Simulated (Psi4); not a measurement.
Nuclear repulsion and electron count by hand

System: CH$_{2}$O, charge +1, doublet, geometry from GFN2-xTB (a state made from the parent by changing its charge; the spin is typed, not shown lowest). Level: PBE0/3-21G (Psi4). Sums are taken with unrounded values, so a last digit can differ.

Coordinates (Å):

```
atom         x         y         z
----  --------  --------  --------
O1    -0.03283   0.01563   0.66000
C2     0.02426  -0.01156  -0.48785
H3     0.03481   0.87705  -1.19907
H4     0.08221  -0.93279  -1.15384
```

### Question
Work out the nuclear repulsion energy and the numbers of alpha and beta electrons.

### Answer
In atomic units each pair adds Z_i Z_j / r_ij, with r in bohr (1 bohr = 0.529177 Å).
| pair | r (Å) | r (bohr) | Z_i Z_j | term (Eh) |
|---|---|---|---|---|
| O1-C2 | 1.1496 | 2.1724 | 48 | 22.0953 |
| O1-H3 | 2.0501 | 3.8741 | 8 | 2.0650 |
| O1-H4 | 2.0501 | 3.8741 | 8 | 2.0650 |
| C2-H3 | 1.1382 | 2.1509 | 6 | 2.7895 |
| C2-H4 | 1.1382 | 2.1509 | 6 | 2.7895 |
| H3-H4 | 1.8110 | 3.4223 | 1 | 0.2922 |
The sum is 32.0965 Eh; Psi4 gives 32.0965 Eh. The atomic numbers add up to 16, so at charge +1 there are 15 electrons; multiplicity 2 means 1 unpaired, so 8 alpha and 7 beta.
